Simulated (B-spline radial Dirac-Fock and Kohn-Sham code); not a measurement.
Rn²⁺: non-radiative channels of the 3d5/2 vacancy

System: Rn²⁺ in the configuration [Xe] 4f14 5d10 6s2 6p4, inside a Watson sphere of charge -2 and radius 2.4 Å (a model of the Madelung potential; inside it an electron's potential energy is raised by 12.0 eV).

The run's input, task.json:

```json
{"items": [{
  "Z": 86,
  "q": 2,
  "cfg": [[1, 0, 2], [2, 0, 2], [2, 1, 6], [3, 0, 2], [3, 1, 6], [3, 2, 10], [4, 0, 2], [4, 1, 6], [4, 2, 10], [4, 3, 14], [5, 0, 2], [5, 1, 6], [5, 2, 10], [6, 0, 2], [6, 1, 4]],
  "A": 222,
  "rrms": 5.6915,
  "watson": [-2, 2.4],
  "do": ["binding", "quiet", "decay"],
  "holes": ["K", "L1", "L2", "L3", "M1", "M2", "M3", "M4", "M5", "N1", "N2", "N3", "N4", "N5", "N6", "N7"]
}]}
```

Run with: `python xray_run.py task.json out`

Model: independent-particle radiative and Coulomb Auger rates from relativistic LDA hole-state orbitals, with Dirac-Fock energies. Program: a radial B-spline solver. Kinetic energies are configuration averages from the vacuum level; the two-hole energies are estimated from single-hole states.

```csv
transition,kinetic energy (eV),width (meV),share (%)
M5-N1N5,1201.7,103,3.5
M5-N2N5,1344.1,106,3.6
M5-N3N5,1505.6,157,5.3
M5-N4N5,1734.9,223,7.5
M5-N5N5,1765.0,248,8.3
M5-N4N7,2047.3,127,4.3
M5-N5N6,2070.2,198,6.7
M5-N5N7,2079.2,320,10.8
M5-N6N7,2382.2,534,18.0
M5-N7N7,2389.9,366,12.3
```

The listed channels hold 80 % of the non-radiative rate. Summed by principal shells, of 2.97 eV in all: MNN 86.9 %, MNO 12.0 %, MOO 0.6 %, MNP 0.5 %.

Values without a named source are computed, but for edge energies of neutral atoms, which are taken from tables.
